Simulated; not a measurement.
Values are calculated unless marked as measured or tabulated.
Q: The mean radii <r> (bohr) of the occupied orbitals of an atom or ion are listed with their occupations. Code: a radial shooting solver on a logarithmic mesh with Libxc functionals. Model: Dirac Kohn-Sham, LDA (Slater exchange, Perdew-Wang correlation), spin-unpolarised, spherical densities, point nucleus.

| orbital | occ. | <r> |
|---|---|---|
| 1s1/2 | 2 | 0.01158 |
| 2s1/2 | 2 | 0.04773 |
| 2p1/2 | 2 | 0.03804 |
| 2p3/2 | 4 | 0.04975 |
| 3s1/2 | 2 | 0.1252 |
| 3p1/2 | 2 | 0.1169 |
| 3p3/2 | 4 | 0.1378 |
| 3d3/2 | 4 | 0.1180 |
| 3d5/2 | 6 | 0.1240 |
| 4s1/2 | 2 | 0.2697 |
| 4p1/2 | 2 | 0.2666 |
| 4p3/2 | 4 | 0.3063 |
| 4d3/2 | 4 | 0.2993 |
| 4d5/2 | 6 | 0.3105 |
| 4f5/2 | 6 | 0.2922 |
| 4f7/2 | 8 | 0.2975 |
| 5s1/2 | 2 | 0.5449 |
| 5p1/2 | 2 | 0.5604 |
| 5p3/2 | 4 | 0.6435 |
| 5d3/2 | 4 | 0.6996 |
| 5d5/2 | 6 | 0.7276 |
| 6s1/2 | 2 | 1.187 |
| 6p1/2 | 2 | 1.306 |
| 6p3/2 | 3 | 1.549 |
| 5f5/2 | 6 | 0.9820 |
| 5f7/2 | 7 | 1.011 |
| 6f5/2 | 1 | 4.335 |

Name the element and its charge. Open shells, if any, fill j = l - 1/2 first.

A: Z = 102, nobelium, charge +3: No3+ in [Hg] 5f13 6p5 6f1. The 1s radius gives Z: for a bare nucleus <r> = (2 gamma + 1)/(2Z) with gamma = sqrt(1 - (Z/c)^2), 0.01145 bohr for Z = 102, and screening makes it slightly larger (0.01158 here). The occupations add up to 99, and the charge is Z minus that.

Time and hardware: the run behind this needed 0.34 s on one thread (processor not recorded).
